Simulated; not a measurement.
Neutral copernicium, 112 electrons, occupied as [Rn] 5f14 6d10 7s2 (a chosen configuration; the ground configuration is not known). All-electron calculation, scalar-relativistic Kohn-Sham, revPBE, spin-polarised, spherical densities, finite nucleus; Fermi nuclear charge, rms radius 6.07 fm (estimated from 0.836 A^(1/3) + 0.57 fm). Program: a radial shooting solver on a logarithmic mesh with Libxc functionals.

Local quantities along the radius. ELF = 1/(1 + alpha^2) is the electron localisation function; alpha = (tau - tau_W)/tau_unif compares the Pauli kinetic energy density with that of the uniform gas (summed over spins); 4 pi r^2 rho is in e/bohr. tau is taken from the large components.

r (bohr)	ELF	alpha	4 pi r^2 rho
0.0004473	1.000	0.01001	29.41
0.0005208	1.000	0.01098	34.83
0.0006111	1.000	0.01221	41.42
0.0007114	1.000	0.01360	48.60
0.0008349	1.000	0.01538	57.18
0.0009719	1.000	0.01744	66.36
0.001141	1.000	0.02013	77.11
0.001328	0.999	0.02335	88.30
0.001546	0.999	0.02743	100.3
0.001814	0.999	0.03303	113.6
0.002112	0.998	0.04009	126.6
0.002478	0.997	0.05019	140.0
0.002885	0.996	0.06351	152.0
0.003386	0.993	0.08353	162.9
0.003941	0.988	0.1114	171.0
0.004588	0.977	0.1527	175.9
0.005385	0.954	0.2197	177.3
0.006268	0.908	0.3187	174.7
0.007356	0.813	0.4798	168.4
0.008564	0.668	0.7048	160.4
0.01005	0.495	1.010	152.3
0.0117	0.376	1.290	147.9
0.01362	0.333	1.414	149.5
0.01598	0.375	1.291	160.1
0.01861	0.485	1.030	178.2
0.02184	0.626	0.7732	202.1
0.02542	0.722	0.6212	222.9
0.02983	0.756	0.5683	234.5
0.03473	0.718	0.6262	230.9
0.04043	0.600	0.8173	214.6
0.04744	0.429	1.153	194.2
0.05523	0.348	1.369	185.4
0.06481	0.414	1.190	195.9
0.07546	0.570	0.8684	218.2
0.08855	0.684	0.6792	233.9
0.1031	0.673	0.6969	224.2
0.12	0.529	0.9444	193.5
0.1408	0.355	1.348	164.1
0.1639	0.379	1.281	160.9
0.1924	0.574	0.8615	176.9
0.224	0.695	0.6618	180.7
0.2628	0.663	0.7129	152.3
0.306	0.467	1.069	109.5
0.3562	0.295	1.547	79.80
0.418	0.403	1.218	73.57
0.4866	0.607	0.8048	76.36
0.5711	0.645	0.7425	70.78
0.6648	0.562	0.8831	56.56
0.7802	0.459	1.086	41.02
0.9083	0.439	1.129	30.57
1.057	0.494	1.013	23.66
1.241	0.546	0.9112	18.08
1.445	0.549	0.9055	13.52
1.695	0.525	0.9515	9.518
1.973	0.499	1.002	6.515
2.316	0.467	1.069	4.103
2.696	0.414	1.190	2.428
3.139	0.326	1.438	1.288
3.683	0.206	1.964	0.5757
4.288	0.102	2.960	0.2323
5.032	0.036	5.208	0.07551
5.858	0.009	10.38	0.02130
6.874	0.001	26.10	0.004337
8.003	0.000	77.64	0.0007175

On this mesh the ELF has minima near r = 0.014, 0.055, 0.14, 0.36, 0.91 bohr, which separate the shells, and maxima near 0.030 (0.76), 0.089 (0.68), 0.22 (0.70), 0.57 (0.64), 1.4 (0.55).

Time and hardware: the run behind this needed 0.43 s (wall time) on one thread (processor not recorded).
